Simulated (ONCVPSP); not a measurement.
**How hard is this H ONCV potential?**

H, optimised norm-conserving Vanderbilt (ONCV), made with ONCVPSP 4.0.1 (PBEsol, scalar-relativistic). Core none, reference 1s0.5 (charge +0.5). Waves: 1s: rc 0.70 bohr, ncon 4, nbas 9, qcut 10 1/bohr, 2 projectors, debl 2.3 Ha; p scattering state at 0.31 Ha: rc 0.70 bohr, ncon 5, nbas 8, qcut 13.6 1/bohr, 2 projectors, debl 4 Ha. Local part: polynomial inside 0.45 bohr (lpopt 5, dvloc0 4 Ha). Core correction: none.

Task: For each optimised wave give the share of its norm inside rc, the residual kinetic energy above qcut (Ha) and the cutoffs (Ha) for errors of 10, 1, 0.1 and 0.01 mHa per electron.

Result:

```json
{"wave": "1s", "norm inside rc": "0.182", "residual KE": "4.8e-05", "10 mHa": "12.3", "1 mHa": "28.6", "0.1 mHa": "44.4", "0.01 mHa": "174.9"}
{"wave": "s projector 2", "norm inside rc": "0.068", "residual KE": "4.1e-05", "10 mHa": "11.8", "1 mHa": "27.4", "0.1 mHa": "44.0", "0.01 mHa": "63.9"}
{"wave": "p projector 1", "norm inside rc": "0.009", "residual KE": "5.4e-08", "10 mHa": "2.8", "1 mHa": "6.1", "0.1 mHa": "15.3", "0.01 mHa": "33.9"}
{"wave": "p projector 2", "norm inside rc": "0.036", "residual KE": "5.9e-07", "10 mHa": "9.5", "1 mHa": "15.4", "0.1 mHa": "34.7", "0.01 mHa": "60.5"}
```

The occupied waves need 29 Ha and 44 Ha for 1 and 0.1 mHa. Rows with under 1 % of the norm inside rc give no meaningful cutoff.

Run time: the ONCVPSP run behind this took 1.8 s of wall time on one thread (processor not recorded).
